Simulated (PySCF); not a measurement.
Polonium: a sound run and one with changed settings

Sound run: Po⁺ [Xe] 4f14 5d10 6s2 6p3, Po²⁺ [Xe] 4f14 5d10 6s2 6p2. All numbers are calculated (PySCF 2.14, scalar relativity through the core potential, in cc-pVTZ-PP with ECP60MDF). The sound run starts from symmetry-adapted Hartree-Fock orbitals and uses a fine grid where one is needed.

Changed run: 14 angular points. This setting is unsound on purpose.

| species | method | sound run (hartree) | changed run (hartree) | converged |
| --- | --- | --- | --- | --- |
| Po⁺ | UHF | -236.45750 | -236.45750 | yes |
| Po⁺ | M06-2X | -237.38049 | -237.38049 | yes |
| Po⁺ | TPSS | -237.40904 | -237.40904 | yes |
| Po²⁺ | UHF | -235.81531 | -235.81531 | yes |
| Po²⁺ | M06-2X | -236.71815 | -236.71848 | yes |
| Po²⁺ | TPSS | -236.75421 | -236.75540 | yes |

Ionisation energy of Po⁺:

```json
{"method": "UHF", "sound run (eV)": "17.475", "changed run (eV)": "17.475"}
{"method": "M06-2X", "sound run (eV)": "18.023", "changed run (eV)": "18.014"}
{"method": "TPSS", "sound run (eV)": "17.819", "changed run (eV)": "17.786"}
```

A coarse angular grid integrates products of high-l functions wrongly, so density functionals can shift, and the SCF can exploit the error; Hartree-Fock and MP2 need no grid.

For comparison, NIST gives 19.3 ± 1.7 eV between the lowest levels.

Cost: 16 of the runs behind this (PySCF) needed 0.01 to 1.5 s of wall time each (median 0.12 s), on one thread of Arm Neoverse V1. The hosts were shared with other jobs. Work shared with other runs, such as the integrals, isn't counted.
